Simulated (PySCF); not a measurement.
# CH6Cl2GeOSi

The system: CH6Cl2GeOSi, a small molecule; neutral, singlet. The structure, one conformer, was relaxed in the gas phase by PBE0-D3(BJ)/def2-SVP. No frequency run checks that it is a minimum.

SMILES: [OH][Ge]([Cl])([Cl])[CH2][SiH3]

```
atom   x (Å)   y (Å)   z (Å)
 Ge1   1.363  -0.124   0.037
  C2  -0.311  -0.599  -0.771
 Si3  -1.786   0.353  -0.062
  O4   1.091   0.120   1.757
 Cl5   2.883  -1.626  -0.230
 Cl6   2.150   1.697  -0.799
  H7  -0.217  -0.401  -1.851
  H8  -0.454  -1.683  -0.639
  H9  -2.980   0.098  -0.924
 H10  -1.485   1.815  -0.066
 H11  -2.075  -0.099   1.327
 H12   1.869   0.425   2.238
```

Shieldings: GIAO PBE0/pcSseg-1. Shifts are against computed references at the same level: C TMS (σ 184.4 ppm), H TMS (σ 31.27 ppm), Si TMS (σ 352.0 ppm). Core levels by delta-SCF with SCAN, pcX-2 on the ionised atom and pcseg-1 elsewhere, spin-free X2C (2p3/2 is the spin-free 2p value less a third of a first-order spin-orbit splitting); from the vacuum level, for chosen atoms.

Q: Give the NMR and core-level values of the distinct atoms.

A: 
| atoms | bonded to | σ (ppm) | δ (ppm) | core level (eV) |
| --- | --- | --- | --- | --- |
| Ge1 | 1 C + 2 Cl + 1 O | 1200.3 | - | - |
| C2 | 1 Ge + 1 Si + 2 H | 179.7 | 4.7 | 1s 290.81 |
| Si3 | 1 C + 3 H | 421.9 | -69.9 | 2p3/2 107.08 |
| O4 | 1 Ge + 1 H | 237.6 | - | 1s 538.64 |
| Cl5 | 1 Ge | 811.8 | - | 2p3/2 205.74 |
| Cl6 | 1 Ge | 829.4 | - | 2p3/2 205.80 |
| H7 | 1 C | 30.55 | 0.71 | - |
| H8 | 1 C | 30.44 | 0.82 | - |
| H9 H10 H11 | 1 Si | 27.12 | 4.15 | - |
| H12 | 1 O | 29.11 | 2.16 | - |

Values are those of this one static structure, with the three H of a rotating XH3 group averaged; atoms that internal rotation interchanges would show their mean in an NMR spectrum.

Q: By CAM-B3LYP/def2-SVPD (TDDFT singlets, Tamm-Dancoff triplets, ionisation by delta-SCF), where does absorption start, and what does vertical ionisation take?

A: The lowest singlet lies at 6.96 eV (f 0.009), the strongest of the first 6 at 7.85 eV (f 0.097), the lowest triplet at 6.46 eV; vertical ionisation takes 11.13 eV.

Shieldings and excitations lack spin-orbit coupling, which matters at and next to atoms heavier than Zn.

The 3 runs behind this took 7.8 min in all, one thread each of Arm Neoverse V1 on a shared host, launched as `OMP_NUM_THREADS=1 python cluster_run.py task.json out`.
